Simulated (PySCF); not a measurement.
Isomers of C5H10GeSi side by side.

PySCF, B3LYP/def2-SVPD, density fitting, gas phase; each molecule at its own PBE0-D3(BJ)/def2-SVP geometry, one conformer. Singlet excitations by full TDDFT with frozen cores, triplets by Tamm–Dancoff TDDFT and ionisation energies by ΔSCF, from the lowest of the holes tried. 

Torsions of the conformers computed, which needn't be the lowest (atom-mapped SMILES):
- `[CH2:1]=[C:2]([CH3:3])[GeH2:4][C:5]#[C:6][SiH3:7]`: C1–C2–Ge4–C5 125°
- `[CH2:1]=[CH:2][SiH2:3][C:4]#[C:5][GeH2:6][CH3:7]`: C1–C2–Si3–C4 -1°
- `[CH:1]#[C:2][Si@@H:3]([CH:4]=[CH2:5])[CH2:6][GeH3:7]`: C2–Si3–C4–C5 126°, C2–Si3–C6–Ge7 56°
- `[CH:1]#[C:2][C@H:3]([GeH3:4])[SiH2:5][CH:6]=[CH2:7]`: C2–C3–Si5–C6 -179°, C3–Si5–C6–C7 113°
- `[SiH3:1][CH2:2][C:3]1=[CH:4][GeH2:5][CH:6]=[CH:7]1`: Si1–C2–C3–C4 98°
- `[CH:1]#[C:2]/[CH:3]=[CH:4]/[GeH2:5][CH2:6][SiH3:7]`: C3–C4–Ge5–C6 116°, C4–Ge5–C6–Si7 57°
- `[CH:1]#[C:2]/[CH:3]=[CH:4]\[GeH2:5][CH2:6][SiH3:7]`: C3–C4–Ge5–C6 63°, C4–Ge5–C6–Si7 55°
- `[CH2:1]=[CH:2][CH2:3][SiH2:4][C:5]#[C:6][GeH3:7]`: C1–C2–C3–Si4 110°, C2–C3–Si4–C5 55°

Reference: `C=[C](C)[GeH2][C]#C[SiH3]`, with HOMO energy -7.48 eV, LUMO energy -0.76 eV, lowest singlet excitation 5.54 eV, lowest triplet excitation 4.29 eV, mean polarisability 123.1 au, dipole moment 1.02 D and vertical ionisation energy 9.63 eV.

Changes against it:

```tsv
molecule	Δ electronic energy (kcal/mol)	Δ HOMO energy (eV)	Δ LUMO energy (eV)	Δ lowest singlet excitation (eV)	Δ lowest triplet excitation (eV)	Δ mean polarisability (au)	Δ dipole moment (D)	Δ vertical ionisation energy (eV)
[SiH3]CC1=[CH][GeH2][CH]=C1	-19.8	+1.11	-0.81	-1.24	-1.54	-5.6	-0.27	-1.38
C#C/C=[CH]/[GeH2][CH2][SiH3]	+9.1	+0.51	-0.76	-0.56	-1.00	+3.4	-0.33	-0.71
C#C/C=[CH]\[GeH2][CH2][SiH3]	+9.9	+0.44	-0.88	-0.53	-1.04	-4.2	-0.40	-0.63
C=CC[SiH2]C#[C][GeH3]	-2.3	+0.50	+0.09	-0.04	-0.03	+0.1	-0.49	-0.72
```

Rows whose labels were lost:

```tsv
row	Δ electronic energy (kcal/mol)	Δ HOMO energy (eV)	Δ LUMO energy (eV)	Δ lowest singlet excitation (eV)	Δ lowest triplet excitation (eV)	Δ mean polarisability (au)	Δ dipole moment (D)	Δ vertical ionisation energy (eV)
P	-6.5	-0.11	+0.01	+0.05	-0.01	-2.4	+0.29	-0.24
Q	+10.9	+0.49	-0.16	-0.10	-0.04	-2.6	+0.25	-0.73
R	-0.8	-0.23	-0.07	+0.35	0.00	-6.1	+0.03	-0.08
```

Q: Which row belongs to which of `C=C[SiH2]C#[C][GeH2][CH3]`, `C#C[Si@@H](C=C)[CH2][GeH3]` and `C#C[C@H]([GeH3])[SiH2]C=C`?

A: P = `C=C[SiH2]C#[C][GeH2][CH3]`, Q = `C#C[C@H]([GeH3])[SiH2]C=C` and R = `C#C[Si@@H](C=C)[CH2][GeH3]`. P and Q are told apart most clearly by the electronic energy (-6.5 against +10.9 kcal/mol); P and R are told apart most clearly by the electronic energy (-6.5 against -0.8 kcal/mol); Q and R are told apart most clearly by the electronic energy (+10.9 against -0.8 kcal/mol).

Timing: 8 timed runs behind this (TDDFT B3LYP/def2-SVPD; inputs of 17 atoms) took 2.8 to 11 min of wall time each (median 6.3 min), on one thread of Arm Neoverse N1 or Arm Neoverse V1. The hosts were shared, so the times are rough.
